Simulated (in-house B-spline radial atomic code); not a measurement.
The fermium ion Fm⁴⁺: [Ar] 3d10 4s1 4p6 4d10 4f14 5s2 5p6 5d10 5f12 6s1 6p6 (with a hole in an inner shell)

Level of theory: Dirac-Kohn-Sham PBE0, spherical fractional occupations, Fermi nucleus of rms radius 5.88517 fm; calculated with an all-electron radial atomic-structure program (B-spline basis).

Effective charges: Z_r = [3n² - l(l+1)]/(2<r>) from the radius, Z_e = n√(-2ε) from the energy, and Slater's rules. Values are occupation-weighted means over j. An effective charge above Z reflects the relativistic contraction of the inner shells.

```
shell  electrons   ε (eV)  <r> (bohr)     Z_r     Z_e  Slater
   1s          2  -142460     0.01201  124.93  102.33   99.70
   2s          2   -27612     0.04947  121.28   90.10   95.85
   2p          6   -22835     0.04709  106.17   81.94   95.85
   3s          2    -7232      0.1294  104.36   69.17   88.75
   3p          6  -5903.5      0.1343   93.05   62.49   88.75
   3d         10  -4643.5      0.1246   84.28   55.42   78.85
   4s          1  -1981.6      0.2786   86.15   48.27   72.60
   4p          6  -1546.9      0.3006   76.51   42.65   72.60
   4d         10  -1080.1      0.3131   67.07   35.64   61.85
   4f         14  -646.52      0.3023   59.54   27.57   50.45
   5s          2  -499.81      0.5644   66.44   30.30   43.20
   5p          6  -353.82       0.633   57.66   25.50   43.20
   5d         10  -193.52      0.7342   46.99   18.86   29.85
   6s          1  -106.13       1.228   43.98   16.76   13.40
   6p          6    -71.2       1.489   35.60   13.73   13.40
   5f         12  -53.971       1.006   31.31    9.96   19.15
```

The least bound orbital is 5f7/2 at -52.97 eV, while the most diffuse is 6p3/2 (<r> = 1.563 bohr against 1.017 bohr): energy order and size order differ. The part-filled 4s shell lies below the filled 6p shell in orbital energy.

Spin-orbit splittings of the orbital energies (j = l + 1/2 above j = l - 1/2 when positive): 2p 5850 eV, 3p 1381 eV, 3d 265.1 eV, 4p 378.5 eV, 4d 67.64 eV, 4f 18.86 eV, 5p 99.42 eV, 5d 15 eV, 6p 17.21 eV, 5f 2.333 eV.

For the 1s electron the small component carries 15.5 % of the norm, the zero-frequency Breit interaction raises the level by 686.9 eV, self-energy by 496.9 eV, and vacuum polarisation lowers it by 141.3 eV.

Caution: exact exchange at fractional occupations of open shells leaves self-interaction of up to several eV.

Run time: the run behind this took 1.3 s of wall time on one thread (processor not recorded).
